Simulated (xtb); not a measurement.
CN, charge +1, singlet, at a GFN2-xTB geometry (a state made from the parent by changing its charge); GFN2-xTB (xtb).

Input for xtb:
```
$ xtb mol.xyz --gfn 2 --chrg 1 --etemp 3000 --json

# file mol.xyz
2

C     -0.00000000    -0.00000000    -0.59337256
N      0.00000000     0.00000000     0.50860505
```

### Question
Write the output that xtb gives for this input, abridged.

### Answer

```
   ID    Z sym.   atoms
    1    6 C      1
    2    7 N      2

           -------------------------------------------------
          |                Calculation Setup                |
           -------------------------------------------------

           -------------------------------------------------
          |                 G F N 2 - x T B                 |
           -------------------------------------------------

          ...................................................
          :                      SETUP                      :
          :.................................................:
          :  # basis functions                   8          :
          :  # atomic orbitals                   8          :
          :  # shells                            4          :
          :  # electrons                         8          :
          :  max. iterations                   250          :
          :  Hamiltonian                  GFN2-xTB          :
          :  restarted?                      false          :
          :  GBSA solvation                  false          :
          :  PC potential                    false          :
          :  electronic temp.         3000.0000000     K    :
          :  accuracy                    1.0000000          :
          :  -> integral cutoff          0.2500000E+02      :
          :  -> integral neglect         0.1000000E-07      :
          :  -> SCF convergence          0.1000000E-05 Eh   :
          :  -> wf. convergence          0.1000000E-03 e    :
          :  Broyden damping             0.4000000          :
          :  net charge                          1          :
          :  unpaired electrons                  0          :
          ...................................................

 iter      E             dE          RMSdq      gap      omega  full diag
   1     -3.8600432 -0.386004E+01  0.183E+01    4.09       0.0  T
   2     -3.4563330  0.403710E+00  0.201E+01    5.82       1.0  T
   3     -4.3739239 -0.917591E+00  0.703E+00    3.54       1.0  T
   4     -4.2792600  0.946640E-01  0.686E+00    3.18       1.0  T
   5     -4.3794428 -0.100183E+00  0.235E+00    3.37       1.0  T
   6     -4.3901551 -0.107123E-01  0.847E-01    3.32       1.0  T
   7     -4.3911926 -0.103751E-02  0.156E-01    3.29       1.0  T
   8     -4.3912458 -0.531293E-04  0.186E-02    3.28       3.8  T
   9     -4.3912459 -0.116415E-06  0.370E-03    3.28      19.1  T
  10     -4.3912459 -0.236849E-07  0.834E-04    3.28      84.8  T
  11     -4.3912459 -0.639044E-11  0.310E-04    3.28     228.3  T

   *** convergence criteria satisfied after 11 iterations ***

         :::::::::::::::::::::::::::::::::::::::::::::::::::::
         ::                     SUMMARY                     ::
         :::::::::::::::::::::::::::::::::::::::::::::::::::::
         :: total energy              -4.254338171683 Eh    ::
         :: gradient norm              0.001428504599 Eh/a0 ::
         :: HOMO-LUMO gap              3.280280617628 eV    ::
         ::.................................................::
         :: SCC energy                -4.391245901526 Eh    ::
         :: -> isotropic ES            0.235192786938 Eh    ::
         :: -> anisotropic ES         -0.013792080108 Eh    ::
         :: -> anisotropic XC          0.017505779006 Eh    ::
         :: -> dispersion             -0.000201802626 Eh    ::
         :: repulsion energy           0.136907729843 Eh    ::
         :: add. restraining           0.000000000000 Eh    ::
         :: total charge               1.000000000000 e     ::
         :::::::::::::::::::::::::::::::::::::::::::::::::::::

           -------------------------------------------------
          |                Property Printout                |
           -------------------------------------------------

    * Orbital Energies and Occupations

         #    Occupation            Energy/Eh            Energy/eV
      -------------------------------------------------------------
         1        2.0000           -1.1166336             -30.3851
         2        1.9983           -0.9786039             -26.6292
         3        1.9983           -0.9786039             -26.6292
         4        1.9978           -0.9763920             -26.5690 (HOMO)
         5        0.0056           -0.8558439             -23.2887 (LUMO)
         6                         -0.6825361             -18.5728
         7                         -0.6825361             -18.5728
         8                          0.6544090              17.8074
      -------------------------------------------------------------
                  HL-Gap            0.1205481 Eh            3.2803 eV
             Fermi-level           -0.9115984 Eh          -24.8059 eV

     #   Z          covCN         q      C6AA      α(0)
     1   6 C        0.911     0.459    24.473     8.279
     2   7 N        0.911     0.541    13.561     5.326

 Mol. C6AA /au·bohr⁶  :         74.154422
 Mol. C8AA /au·bohr⁸  :       1919.348160
 Mol. α(0) /au        :         13.605366

Wiberg/Mayer (AO) data.
largest (>0.10) Wiberg bond orders for each atom

 ---------------------------------------------------------------------------
     #   Z sym  total        # sym  WBO       # sym  WBO       # sym  WBO
 ---------------------------------------------------------------------------
     1   6 C    3.702 --     2 N    3.702
     2   7 N    3.702 --     1 C    3.702
 ---------------------------------------------------------------------------

Topologies differ in total number of bonds
Writing topology from bond orders to xtbtopo.mol

molecular dipole:
                 x           y           z       tot (Debye)
 q only:        0.000       0.000       0.006
   full:        0.000       0.000      -0.513       1.304
molecular quadrupole (traceless):
                xx          xy          yy          xz          yz          zz
 q only:       -0.538       0.000      -0.538       0.000       0.000       1.077
  q+dip:       -2.065       0.000      -2.065       0.000       0.000       4.130
   full:       -1.402      -0.000      -1.402      -0.000      -0.000       2.804

           -------------------------------------------------
          | TOTAL ENERGY               -4.254338171683 Eh   |
          | GRADIENT NORM               0.001428504599 Eh/α |
          | HOMO-LUMO GAP               3.280280617628 eV   |
           -------------------------------------------------

normal termination of xtb
```
